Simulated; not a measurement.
C2H7AlBF can be A, `C[CH]([AlH2])BF`, or B, `CB[CH](F)[AlH2]`.

Isolated molecules relaxed with PBE0-D4/def2-TZVP; ΔE leaves out vibrations. CBS: MP2 limit from def2 TZ/QZ plus the TZ coupled-cluster correction, frozen cores. DFT in def2-TZVPP. B3LYP here is the variant with VWN-RPA as its local correlation; programs differ in this. Each species was taken in one conformer, which may not be the lowest.

A:

Z-matrix (Å, degrees):
```
C
C 1 1.528
H 1 1.094 2 111.2
H 1 1.092 2 110.7 3 -118.8
H 1 1.093 2 113.2 3 120.9
Al 2 1.982 1 112.3 3 -163.1
B 2 1.523 1 119.2 3 73.5
H 2 1.104 1 113.6 3 -56.0
H 6 1.585 2 120.6 1 170.3
H 6 1.586 2 117.7 1 -5.1
F 7 1.338 2 120.4 1 20.3
H 7 1.203 2 123.5 1 -163.7
```

B:

```xyz
12

C     0.8145   -1.0684   -0.2269
B     0.6010    0.4603   -0.6956
C     0.2218    1.4270    0.3437
F    -0.1214    2.7186    0.0683
Al   -1.3172   -0.0886    0.3751
H     1.1447   -1.2055    0.8046
H     1.5736   -1.4904   -0.8914
H    -0.0299   -1.7721   -0.3988
H     0.4993    0.7082   -1.8603
H     0.4533    1.3233    1.4081
H    -1.4527   -0.6797    1.8341
H    -2.3870   -0.3326   -0.7609
```

**Question.** Which is lower in electronic energy at CCSD(T)/CBS, and by how much? (An estimate is asked.)

**Answer.** The program gave: A, by 48.1 kcal/mol.

**Question.** Give E(B) − E(A) in kcal/mol with r2SCAN-D4, B2PLYP, ωB97M-V, PBE0-D4, MP2/def2-TZVPP, HF/def2-TZVPP, B3LYP-D4. (Estimate.)

**Answer.** The calculation gave: r2SCAN-D4 44.6, B2PLYP 49.2, ωB97M-V 46.3, PBE0-D4 44.6, MP2/def2-TZVPP 50.4, HF/def2-TZVPP 57.3, B3LYP-D4 47.6. None reverses the order clearly.

Largest T1 diagnostic: 0.013.

From PBE to PBE0 (25 % exact exchange), in def2-TZVPP and without D4, E(B) − E(A) moves by +2.9 kcal/mol. In def2-TZVPP, CCSD(T) changes the Hartree–Fock value by −8.7 kcal/mol (the triples alone add −1.6 kcal/mol) and MP2 changes it by −6.9 kcal/mol.

Wall times of runs on species here (12 atoms): PBE0-D4/def2-TZVPP single point (2 runs), 2.3 to 3 s each; B3LYP-D4/def2-TZVPP single point (2 runs), 3.5 to 5 s each; r2SCAN-D4/def2-TZVPP single point (2 runs), 3.4 to 5.5 s each; wB97M-V/def2-TZVPP single point (2 runs), 7.5 to 12 s each; PBE0-D4/def2-TZVP relaxation (2 runs), 31 to 33 s each; CCSD(T)/def2-TZVPP single point (2 runs), 93 s to 2.8 min each. They ran on 4 threads of AMD EPYC 7R13 or Arm Neoverse V1. The hosts were shared, so the times are rough. The program was a development build.
